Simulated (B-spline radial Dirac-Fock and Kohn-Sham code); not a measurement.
Compton profile of Ac

System: the Ac atom, configuration [Rn] 5f1 7s2 (an excited configuration).

Input of the calculation (task.json; shells as n, l, electrons):

```json
{"items": [{
  "Z": 89,
  "q": 0,
  "cfg": [[1, 0, 2], [2, 0, 2], [2, 1, 6], [3, 0, 2], [3, 1, 6], [3, 2, 10], [4, 0, 2], [4, 1, 6], [4, 2, 10], [4, 3, 14], [5, 0, 2], [5, 1, 6], [5, 2, 10], [5, 3, 1], [6, 0, 2], [6, 1, 6], [7, 0, 2]],
  "A": 227,
  "rrms": 5.6697,
  "do": ["scatter"],
  "s": [0.0, 0.05, 0.1, 0.15, 0.2, 0.25, 0.3, 0.35, 0.4, 0.45, 0.5, 0.6, 0.7, 0.8, 0.9, 1.0, 1.1, 1.2, 1.4, 1.6, 1.8, 2.0, 2.5, 3.0, 3.5, 4.0, 5.0, 6.0],
  "pz": [0, 0.1, 0.14, 0.2, 0.29, 0.42, 0.6, 0.85, 1.2, 1.7, 2.5, 3.5, 5.1, 7.2, 10.0, 15.0, 21.0, 30.0, 43.0, 61.0, 88.0],
  "hv_scatter": [1000, 2000, 17479.3, 30000, 50000, 100000, 500000, 1000000]
}]}
```

Command: `python xray_run.py task.json out`

Level of theory: the impulse approximation on Dirac-Fock densities; a B-spline atomic structure program. pz is in atomic units of momentum; subshell profiles are per electron, for a selection of subshells; open shells are spread over both j values by their weights.

| pz | J total | J 3d3/2 | J 5p1/2 | J 5p3/2 | J 7s1/2 |
| --- | --- | --- | --- | --- | --- |
| 0.2 | 13.19 | 0.0254 | 0.169 | 0.187 | 1.02 |
| 0.29 | 11.37 | 0.0254 | 0.169 | 0.186 | 0.606 |
| 0.42 | 10.02 | 0.0254 | 0.169 | 0.186 | 0.233 |
| 0.6 | 9.119 | 0.0254 | 0.169 | 0.185 | 0.103 |
| 0.85 | 8.054 | 0.0254 | 0.166 | 0.181 | 0.0920 |
| 1.2 | 6.659 | 0.0254 | 0.158 | 0.170 | 0.0365 |
| 1.7 | 5.553 | 0.0254 | 0.136 | 0.138 | 0.00782 |
| 2.5 | 4.433 | 0.0254 | 0.0837 | 0.0744 | 0.00582 |
| 3.5 | 3.246 | 0.0254 | 0.0318 | 0.0244 | 0.00140 |
| 5.1 | 2.370 | 0.0253 | 0.0117 | 0.0127 | 0.000687 |
| 7.2 | 1.698 | 0.0249 | 0.00941 | 0.00802 | 0.000230 |
| 10 | 1.034 | 0.0233 | 0.00252 | 0.00174 | 7.83e-05 |
| 15 | 0.5099 | 0.0172 | 0.00109 | 0.00110 | 3.08e-05 |
| 21 | 0.2625 | 0.00918 | 0.000460 | 0.000294 | 7.32e-06 |
| 30 | 0.1161 | 0.00275 | 7.32e-05 | 8.27e-05 | 4.89e-06 |
| 43 | 0.04560 | 0.000454 | 5.88e-05 | 5.93e-05 | < 1e-6 |
| 61 | 0.01729 | 4.97e-05 | 2.58e-05 | 1.74e-05 | < 1e-6 |
| 88 | 0.006104 | 3.57e-06 | 5.96e-06 | 2.64e-06 | < 1e-6 |

Task: What is the peak value J(0), and which subshell contributes most to it?

Result: J(0) = 15.60. The 7s1/2 subshell gives the largest part, 21 %.

Mean momentum ⟨p⟩ by subshell (a.u.): 1s1/2 105, 2s1/2 37.2, 2p1/2 48.4, 2p3/2 39.7, 3s1/2 18.5, 3p1/2 22.1, 3p3/2 19.5, 3d3/2 23.4, 3d5/2 22.6, 4s1/2 9.85, 4p1/2 11.1, 4p3/2 10.0, 4d3/2 11.2, 4d5/2 10.9, 4f5/2 11.8, 4f7/2 11.6, 5s1/2 4.76, 5p1/2 5.10, 5p3/2 4.61, 5d3/2 4.60, 5d5/2 4.44, 5f5/2 0.251, 5f7/2 0.250, 6s1/2 1.99, 6p1/2 2.01, 6p3/2 1.76, 7s1/2 0.682.
